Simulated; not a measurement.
The numbers below are computed, except where a source is named.
Exchange energies: the exact (Fock) value of the Kohn-Sham orbitals and density-functional approximations, as 100 (|E| - |E exact|)/|E exact|, negative where the magnitude is too small. Species: K4+ [Ne] 3s2 3p3; I2+ [Kr] 4d10 5s2 5p3; As10+ [Ar] 3d5; Ir4+ [Xe] 4f14 5d5. Code: a radial shooting solver on a logarithmic mesh with Libxc functionals. Model: non-relativistic Kohn-Sham, PBE, spin-polarised, spherical densities, point nucleus. Every spin shell is full or empty, so the densities are truly spherical. Functionals are evaluated on that one density, not self-consistently.

[
 {"functional": "exact (hartree)", "K4+": "-31.1389", "I2+": "-173.382", "As10+": "-74.1338", "Ir4+": "-322.669"},
 {"functional": "LDA", "K4+": "-7.72", "I2+": "-4.76", "As10+": "-6.30", "Ir4+": "-3.84"},
 {"functional": "B88", "K4+": "-0.02", "I2+": "+0.01", "As10+": "-0.07", "Ir4+": "+0.11"},
 {"functional": "PBE", "K4+": "-0.56", "I2+": "-0.44", "As10+": "-0.59", "Ir4+": "-0.30"},
 {"functional": "PW91", "K4+": "-0.14", "I2+": "-0.02", "As10+": "-0.17", "Ir4+": "+0.09"},
 {"functional": "SOGGA", "K4+": "-3.45", "I2+": "-2.25", "As10+": "-2.93", "Ir4+": "-1.80"},
 {"functional": "B86b", "K4+": "+0.05", "I2+": "-0.02", "As10+": "-0.08", "Ir4+": "+0.05"},
 {"functional": "EV93", "K4+": "+1.06", "I2+": "-0.34", "As10+": "+0.22", "Ir4+": "-0.45"},
 {"functional": "APBE", "K4+": "+0.54", "I2+": "+0.28", "As10+": "+0.31", "Ir4+": "+0.29"},
 {"functional": "TPSS", "K4+": "+0.16", "I2+": "-0.32", "As10+": "-0.13", "Ir4+": "-0.38"},
 {"functional": "revTPSS", "K4+": "-0.54", "I2+": "-0.94", "As10+": "-0.84", "Ir4+": "-0.86"},
 {"functional": "SCAN", "K4+": "+0.26", "I2+": "+0.15", "As10+": "+0.19", "Ir4+": "+0.10"},
 {"functional": "MS2", "K4+": "+0.04", "I2+": "-0.61", "As10+": "-0.40", "Ir4+": "-0.63"},
 {"functional": "Tao-Mo", "K4+": "-0.22", "I2+": "-0.83", "As10+": "-0.66", "Ir4+": "-0.79"},
 {"functional": "TASK", "K4+": "-2.97", "I2+": "-2.21", "As10+": "-2.49", "Ir4+": "-1.81"},
 {"functional": "MVS", "K4+": "-0.25", "I2+": "+0.06", "As10+": "-0.10", "Ir4+": "+0.11"}
]

Cost: 4 timed runs behind this took 0.1 to 0.22 s of wall time each, on one thread (processor not recorded).
